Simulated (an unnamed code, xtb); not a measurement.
## Isomers of C2H11NSeSi2 in order of energy

4 gas-phase structures of C2H11NSeSi2, from a drawn sample of its isomers (lower ones may exist). Each was relaxed with GFN2-xTB; where two conformers were screened, the lower at r2SCAN-D4/def2-SVP is listed:

A. `CN(C)[SiH2][Se][SiH3]`, a singlet
B. `NCC[SiH2][Se][SiH3]`, a singlet
C. `CC[Si@H](N)[Se][SiH3]`, a singlet
D. `C[Se][SiH2]N(C)[SiH3]`, a singlet

Problem. Make a reasoned guess at their ranking by r2SCAN-D4/def2-SVP single-point energy.

Solution. Calculated order at r2SCAN-D4/def2-SVP: C (0.000), A (0.946), D (1.061), B (1.214) eV.

Energies above the lowest of each column, in eV; the last columns are at PBE-D3(BJ)/def2-SVP geometries and were run for some of them only (a dash: not run or not comparable):

```
structure  GFN2-xTB  HF/STO-3G  r2SCAN-D4/def2-SVP  PBE-D3(BJ)/def2-SVP  CCSD(T)/def2-SVP + ΔMP2/def2-TZVPP
        C     0.391      0.000               0.000                0.000                               0.000
        A     0.000      0.631               0.946                0.813                               0.982
        D     0.370      0.922               1.061                1.015                               0.950
        B     1.173      0.974               1.214                    –                                   –
```

CCSD(T)/def2-SVP + ΔMP2/def2-TZVPP puts C lowest of those it was run on; GFN2-xTB picks A. CCSD(T)/def2-SVP + ΔMP2/def2-TZVPP orders those it was run on as C (0.000), D (0.950), A (0.982) eV. Less than 1 kcal/mol parts D and A, so the order within that pair means little. Flexible structures stand in one conformer each, not always the lowest. Frequencies (GFN2-xTB) were run for A, C, D alone. The ΔMP2 step shifts differences by up to 0.202 eV, which makes them less sure. ΔMP2 is the change of the MP2 energy from the smaller to the larger basis.

Over these structures GFN2-xTB departs from r2SCAN-D4/def2-SVP by 0.497 eV on average once a common shift is removed. The r2SCAN-D4/def2-SVP energy: about 2.7 s on a shared host (unnamed code).

Hardware used for the timed runs behind this: 4 threads of Arm Neoverse V2. The machines were shared with other jobs.
